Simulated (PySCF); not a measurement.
Start geometry of Au(CO)Me (`[CH3][Au]<-[C-]#[O+]`) from GFN2-xTB (Å):
```
atom  x, y, z in Å
Au1    0.0803    0.3855    0.6543
C2    -0.0263    0.3054    2.5306
O3    -0.1205   -0.4287    3.3768
C4     0.1125   -0.0157   -1.3536
H5    -1.0001   -0.1599   -1.7709
H6     0.5260   -0.9334   -1.5681
H7     0.5199    0.7448   -1.9376
```

What comes out of this run: PBE0-D3(BJ)/def2-SVP geometry optimisation, gas phase, def2 core potentials past Kr in PySCF?

```
atom  x, y, z in Å
Au1   -0.0069   -0.0017    0.6054
C2    -0.0691    0.0385    2.5676
O3    -0.1051    0.0618    3.6983
C4     0.0587   -0.0437   -1.4394
H5    -0.9566   -0.0782   -1.8669
H6     0.6072   -0.9303   -1.7968
H7     0.5637    0.8516   -1.8367
```

The energy falls by 0.656 eV over 8 energy and gradient evaluations, the largest force component goes from 0.0907 to 2.2e-04 Eh/bohr, and the atoms move by 0.313 Å rms after alignment. The bond that changes most is C4–H5 (ends: carbon bonded to Au and 3 H; hydrogen on carbon), which shortens by 0.095 Å. Bonds longer at the end by more than 0.005 Å: 4 of 6; shorter: 1. Among the angles that change most is Au1–C2–O3, from 141.6° to 180.0°. Rotational constants go from 39895, 2235, 2145 to 157824, 1927, 1927 MHz. The orientation of the end geometry is arbitrary; only internal coordinates are fixed.

The run used 89 basis functions and 66 SCF cycles in all. On one thread, AMD EPYC 9R45 (x86_64), no GPU, shared host with 96 logical CPUs at a one-minute load of 8.1, this took 15 s of wall time and 0.35 GiB of memory at its peak.

Whether it is a minimum is left open (no frequencies).
